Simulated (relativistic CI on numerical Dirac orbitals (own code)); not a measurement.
One change at a time: Fl⁶⁵⁺

Base calculation: Dirac-Coulomb-Breit CI, KLI orbitals optimised for each configuration, model QED (radiative potential, 1s self-energy scaled to tabulated hydrogen-like ionisation energies up to Z = 110 and extrapolated), unscaled Slater integrals.

Configuration list (outside the closed core [Ar] 3d10): 4s²4p⁶4d¹⁰4f³, 4s²4p⁶4d⁹4f⁴, 4s²4p⁶4d¹⁰4f²5s, 4s²4p⁵4d¹⁰4f⁴, 4s²4p⁶4d¹⁰4f5s², 4s²4p⁶4d¹⁰4f²5p, 4s²4p⁶4d⁹4f³5s, 4s4p⁶4d¹⁰4f⁴, 4s²4p⁶4d¹⁰4f5s5p, 4s²4p⁶4d¹⁰4f²5d, 4s²4p⁶4d⁹4f²5s², 4s²4p⁶4d¹⁰4f²6s, 4s4p⁶4d¹⁰4f²5s². Levels of other configurations are missing.

Variants: (1) QED terms removed; (2) Breit term removed. Shifts of the energy above 4s²4p⁶4d¹⁰4f³ ⁴I°9/2, in cm⁻¹, for the lowest level and the first level of each name with at least 55 % of one term (blank where a level changes its place among those of its configuration and J or its character, or is not in the variant):

```csv
Level,Base,Δ(1),Δ(2)
4s²4p⁶4d¹⁰4f³ ⁴I°9/2,0,0,0
4s²4p⁶4d¹⁰4f³ ⁴I°11/2,375293,-1244,+11944
4s²4p⁶4d¹⁰4f³ ²K°13/2,451939,-1260,+17177
4s²4p⁶4d¹⁰4f³ ⁴F°5/2,455422,-1239,+5930
4s²4p⁶4d¹⁰4f³ ⁴G°7/2,502651,-1254,+5599
4s²4p⁶4d¹⁰4f³ ⁴D°1/2,525408,-1236,+5287
4s²4p⁶4d¹⁰4f³ ⁴I°13/2,782455,-2469,+24245
4s²4p⁶4d¹⁰4f³ ²H°11/2,842907,-2478,+23008
4s²4p⁶4d¹⁰4f³ ²D°5/2,887203,-2484,+17295
4s²4p⁶4d¹⁰4f³ ²P°1/2,910218,-2481,+15480
4s²4p⁶4d¹⁰4f³ ²I°13/2,912972,-2481,+27187
4s²4p⁶4d¹⁰4f³ ²L°17/2,921860,-2484,+33643
```

At this charge energies of transitions that change n are usually good to better than 1 %, and those within a shell (Δn = 0) to a few per cent.

Ionisation energy from the two ground configurations alone: base 4402.39 eV; Breit term removed 4404.9 eV.

LS names give the leading component of a level, which can be under half, so a name can repeat, a term be missing and a line seem to break the LS rules.

Timing: 3 timed runs behind this took 1.9 to 2.3 s of wall time each, on one thread (processor not recorded).
